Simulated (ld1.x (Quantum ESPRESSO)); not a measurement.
## molybdenum ultrasoft: all-electron and pseudo phase curves

molybdenum (Mo), ultrasoft, made with ld1.x (Quantum ESPRESSO) 7.5 (PBE, scalar-relativistic). Core [Kr], reference 4d5 5s0 5p0 (charge +1). Waves: 5s (bound, empty): rcut 2.50, rcutus 2.85 bohr; 5s channel at 2.15 Ry: rcut 2.50, rcutus 2.85 bohr; 5p (bound, empty): rcut 3.60, rcutus 4.25 bohr; 5p channel at 0.45 Ry: rcut 3.60, rcutus 4.25 bohr; 4d (bound): rcut 1.30, rcutus 1.45 bohr; 4d channel at -0.1 Ry: rcut 1.30, rcutus 1.45 bohr. Local part: all-electron potential smoothed inside 2.35 bohr (lloc = -1). Core correction: Bessel-smoothed model core, default radius (core density twice the valence density). Augmentation charge: PSQ, radius 1.35 bohr.

The phase is arctan(r·u′/u) with u = r·R(r), unwrapped; energies in Ry, scanned from -3 to 5 Ry. A pole is an energy at which the radial function vanishes at the test radius. The pseudo phase is shifted by a multiple of π to meet the all-electron one at the reference energy, and phase errors are pseudo minus all-electron; the curves can meet again beyond the range given. Levels narrower than the energy grid can be missing from the lists of poles.

Task: For each channel, where are the poles, and over which energies does the pseudopotential scatter like the atom?

Result:

```tsv
channel	radius (bohr)	reference energy (Ry)	poles, all-electron	poles, pseudo	unbroken range about the reference energy with phases within 0.05 rad	phase error 1 Ry above the reference energy (rad)
s	4.62	-0.72	-0.51, 1.85	-0.51, 1.85	below 3.4	-0.002
p	4.62	-0.43	-0.02, 2.47	-0.02, 1.83, 3.07	below 1.0	-0.000
d	4.62	-0.77	-0.74, 0.96, 3.67	-0.74, 0.96, 3.67	the whole range	-0.000
```

Phases in the s channel:

```tsv
E (Ry)	all-electron	pseudo
-3.00	1.429	1.429
-2.76	1.421	1.421
-2.52	1.411	1.411
-2.28	1.399	1.399
-2.04	1.383	1.383
-1.80	1.362	1.362
-1.56	1.331	1.331
-1.32	1.276	1.276
-1.08	1.141	1.141
-0.84	0.134	0.134
-0.60	-1.474	-1.474
-0.36	-1.670	-1.670
-0.12	-1.782	-1.782
0.12	-1.929	-1.929
0.36	-2.298	-2.301
0.60	-3.587	-3.593
0.84	-4.321	-4.322
1.08	-4.521	-4.522
1.32	-4.611	-4.611
1.56	-4.665	-4.665
1.80	-4.705	-4.705
2.04	-4.738	-4.738
2.28	-4.770	-4.770
2.52	-4.806	-4.807
2.76	-4.854	-4.855
3.00	-4.932	-4.933
3.24	-5.107	-5.115
3.48	-5.847	-5.915
3.72	-7.266	-7.304
3.96	-7.588	-7.602
4.20	-7.695	-7.704
4.44	-7.750	-7.757
4.68	-7.784	-7.791
4.92	-7.809	-7.816
```

The calculation behind this took 1 s of wall time on one thread (processor not recorded).
